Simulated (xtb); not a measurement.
BaCl (SMILES [Cl][Ba]), doublet, geometry from GFN2-xTB (such geometries of metal compounds can be far from the true shape) (the spin is typed, not shown lowest); GFN2-xTB in xtb.

A correct input:

xtb was given this input:
```
$ xtb mol.xyz --gfn 2 --chrg 0 --uhf 1 --json

# file mol.xyz
2

Ba    -0.00000000    -0.00000000    -0.58554041
Cl     0.00000000     0.00000000     1.92883900
```

It converges to -5.07507 Eh.

Edit:
```diff
-$ xtb mol.xyz --gfn 2 --chrg 0 --uhf 1 --json
+$ xtb mol.xyz --gfn 2 --chrg 0 --uhf 1 --solvent --json
```

Question: What happens when this is run?

Answer: An option is misspelt. The program ignores the option; the run is otherwise unchanged.

Edit:
```diff
 # file mol.xyz
-2
+1
```

Question: Predict the outcome of the edited job.

Answer: The first line of the XYZ file counts one atom too few. The run ends without an error, but with the wrong result: -0.43364 Eh against -5.07507 Eh for the correct input (4.64 Eh). Signs: gap 3.77 eV in place of 3.65 eV.

Edit:
```diff
 # file mol.xyz
-2
+3
+Ba   -0.00000000   -0.00000000   -0.58554041
```

Question: What does the program do after this edit?

Answer: The line of atom 1 was pasted twice. The program stops before any SCF cycle: `-1- Found *very* short distance of  0.000E+00 for Ba1-Ba2`.

Edit:
```diff
-$ xtb mol.xyz --gfn 2 --chrg 0 --uhf 1 --json
+$ xtb mol.xyz --gfn 2 --chrg 0 --uhf 1 --iterations 3 --json
```

Question: What does the program do after this edit?

Answer: --iterations 3 is too few SCF cycles. The run doesn't converge: `-1- scf: Self consistent charge iterator did not converge`.
